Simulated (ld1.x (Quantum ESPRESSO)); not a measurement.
## Logarithmic derivatives: silver (Ag), ultrasoft

Ag, ultrasoft, made with ld1.x (Quantum ESPRESSO) 7.5 (LDA (PZ), scalar-relativistic). Core [Kr], reference 4d10 5s0.5 5p0.5. Waves: 5s (bound): rcut 2.15, rcutus 2.90 bohr; 5s channel at 1.9 Ry: rcut 2.15, rcutus 2.90 bohr; 5p (bound): rcut 2.35, rcutus 2.95 bohr; 5p channel at 3.5 Ry: rcut 2.35, rcutus 2.95 bohr; 4d (bound): rcut 1.60, rcutus 1.70 bohr; 4d channel at 1.15 Ry: rcut 1.60, rcutus 1.70 bohr. Local part: all-electron potential smoothed inside 2.00 bohr (lloc = -2). Core correction: none. Augmentation charge: built from norm-conserving waves at rcut, not smoothed further.

The phase is arctan(r·u′/u) with u = r·R(r), unwrapped; energies in Ry, scanned from -3 to 5 Ry. A pole is an energy at which the radial function vanishes at the test radius. The pseudo phase is shifted by a multiple of π to meet the all-electron one at the reference energy, and phase errors are pseudo minus all-electron; the curves can meet again beyond the range given. Levels narrower than the energy grid can be missing from the lists of poles.

Q: For each channel, where are the poles, and over which energies does the pseudopotential scatter like the atom?

A:

| channel | radius (bohr) | reference energy (Ry) | poles, all-electron | poles, pseudo | unbroken range about the reference energy with phases within 0.05 rad | phase error 1 Ry above the reference energy (rad) |
| --- | --- | --- | --- | --- | --- | --- |
| s | 3.22 | -0.40 | 0.46 | 0.46, 4.56 | below 4.4 | -0.000 |
| p | 3.22 | -0.11 | 1.34 | 1.42, 2.54 | below 2.2 | +0.011 |
| d | 3.22 | -0.64 | -0.57, 3.03 | -0.57, -0.06, 3.99 | below -0.3 | -3.014 |

A Bessel basis up to 400 Ry misses an occupied level by 0.35 Ry, so cutoffs and ghosts were not judged.

Phases in the p channel:

```csv
E (Ry),all-electron,pseudo
-3.00,1.380,1.381
-2.76,1.371,1.371
-2.52,1.359,1.361
-2.28,1.347,1.348
-2.04,1.331,1.333
-1.80,1.312,1.314
-1.56,1.288,1.290
-1.32,1.256,1.258
-1.08,1.211,1.213
-0.84,1.144,1.147
-0.60,1.032,1.035
-0.36,0.814,0.815
-0.12,0.297,0.297
0.12,-0.581,-0.577
0.36,-1.103,-1.095
0.60,-1.326,-1.316
0.84,-1.442,-1.431
1.08,-1.515,-1.502
1.32,-1.567,-1.553
1.56,-1.609,-1.595
1.80,-1.647,-1.633
2.04,-1.683,-1.682
2.28,-1.723,-1.847
2.52,-1.769,-4.693
2.76,-1.828,-4.792
3.00,-1.915,-4.835
3.24,-2.061,-4.871
3.48,-2.356,-4.910
3.72,-3.014,-4.955
3.96,-3.800,-5.013
4.20,-4.189,-5.096
4.44,-4.368,-5.226
4.68,-4.467,-5.455
4.92,-4.529,-5.896
```

The calculation behind this took 1.1 s on one thread (processor not recorded).
